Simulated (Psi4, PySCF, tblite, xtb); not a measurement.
Interaction energy of CH3Cl ··· C3H6 (SMILES CCl and C1CC1). Monomers: optimised at B3LYP-D3(BJ) (def2-TZVP), held rigid. Orientation: lowest of the rigid-body minima from ten starts at GFN2-xTB. R is the distance of the centres of mass, along which the second monomer moves.

Methods: GFN2-xTB (tblite); RHF/STO-3G = restricted Hartree-Fock/STO-3G, no counterpoise correction (PySCF); GFN1-xTB (xtb); SAPT0/jun-cc-pVDZ, frozen core (Psi4).

Interaction energies in kcal/mol; the last columns give the difference from SAPT0:

```
R / Å  GFN2-xTB  RHF/STO-3G  GFN1-xTB  SAPT0/jun-cc-pVDZ  GFN2-xTB − SAPT0/jun-cc-pVDZ  RHF/STO-3G − SAPT0/jun-cc-pVDZ  GFN1-xTB − SAPT0/jun-cc-pVDZ
-----  --------  ----------  --------  -----------------  ----------------------------  ------------------------------  ----------------------------
3.40       0.61        4.84      0.97               1.92                         -1.30                            2.92                         -0.95
3.61      -1.00        1.80     -0.64              -0.38                         -0.62                            2.19                         -0.26
3.74      -1.43        0.84     -1.03              -1.05                         -0.38                            1.89                          0.01
3.98      -1.65        0.00     -1.19              -1.47                         -0.17                            1.48                          0.28
4.18      -1.57       -0.23     -1.09              -1.45                         -0.12                            1.22                          0.35
4.35      -1.43       -0.29     -0.97              -1.31                         -0.11                            1.03                          0.35
4.65      -1.14       -0.27     -0.75              -1.03                         -0.11                            0.76                          0.28
5.00      -0.83       -0.21     -0.55              -0.73                         -0.10                            0.52                          0.18
5.52      -0.50       -0.14     -0.34              -0.44                         -0.06                            0.30                          0.10
6.21      -0.25       -0.08     -0.18              -0.23                         -0.02                            0.15                          0.05
7.17      -0.11       -0.04     -0.08              -0.11                          0.00                            0.06                          0.03
8.46      -0.04       -0.02     -0.03              -0.05                          0.01                            0.03                          0.02
```

GFN2-xTB is furthest from SAPT0/jun-cc-pVDZ at 3.40 (-1.30 kcal/mol, below); its mean absolute difference over the points is 0.25 kcal/mol.

RHF/STO-3G is furthest from SAPT0/jun-cc-pVDZ at 3.40 (2.92 kcal/mol, above); its mean absolute difference over the points is 1.05 kcal/mol.

GFN1-xTB is furthest from SAPT0/jun-cc-pVDZ at 3.40 (-0.95 kcal/mol, below); its mean absolute difference over the points is 0.24 kcal/mol.
